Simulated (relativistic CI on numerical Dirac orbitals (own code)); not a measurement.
**Radial parameters of No LI**

These numbers are calculated, not measured: Dirac-Coulomb-Breit CI, orbitals from a KLI potential per configuration, model QED, unscaled Slater integrals (own radial code, finite nucleus).

Slater integrals F^k, G^k are unscaled and averaged over j, outside the closed core [Ar] 3d10 4p6 4d10; ζ comes from projecting the Hamiltonian with its Breit term on Σ l·s of the shell.

- 4s2 4f6: F^2(4f,4f) = 403930, F^4(4f,4f) = 264890, F^6(4f,4f) = 194250, ζ(4f) = 58034 cm⁻¹; <r>(4f) = 0.2633, <r^2>(4f) = 0.07875 (bohr units).
- 4s2 4f5 5s: F^2(4f,4f) = 406320, F^4(4f,4f) = 266550, F^6(4f,4f) = 195500, ζ(4f) = 58831, G^3(4f,5s) = 54066 cm⁻¹; <r>(4f) = 0.262, <r^2>(4f) = 0.07794, <r>(5s) = 0.465, <r^2>(5s) = 0.2418 (bohr units).
- 4s2 4f5 5p: F^2(4f,4f) = 406520, F^4(4f,4f) = 266700, F^6(4f,4f) = 195610, ζ(4f) = 58917, F^2(4f,5p) = 165110, G^2(4f,5p) = 46561, G^4(4f,5p) = 45368, ζ(5p) = 976830 cm⁻¹; <r>(4f) = 0.2619, <r^2>(4f) = 0.07787, <r>(5p) = 0.4967, <r^2>(5p) = 0.2773 (bohr units).

Averages of the first 5 configurations, taken without configuration mixing, which lowers the lowest level and can move excited configurations by several eV; other configurations of the list can lie among them:

```json
{"Configuration": "4s2 4f6", "Parity": "even", "States": "3003", "Average energy above the lowest level (eV)": "102.0"}
{"Configuration": "4s2 4f5 5s", "Parity": "odd", "States": "4004", "Average energy above the lowest level (eV)": "589.5"}
{"Configuration": "4s2 4f5 5p", "Parity": "even", "States": "12012", "Average energy above the lowest level (eV)": "804.0"}
{"Configuration": "4s 4f7", "Parity": "odd", "States": "6864", "Average energy above the lowest level (eV)": "1573.5"}
{"Configuration": "4s2 4f5 6s", "Parity": "odd", "States": "4004", "Average energy above the lowest level (eV)": "1415.9"}
```

Cost: the calculation behind this needed 3 s (wall time) on one thread (processor not recorded).
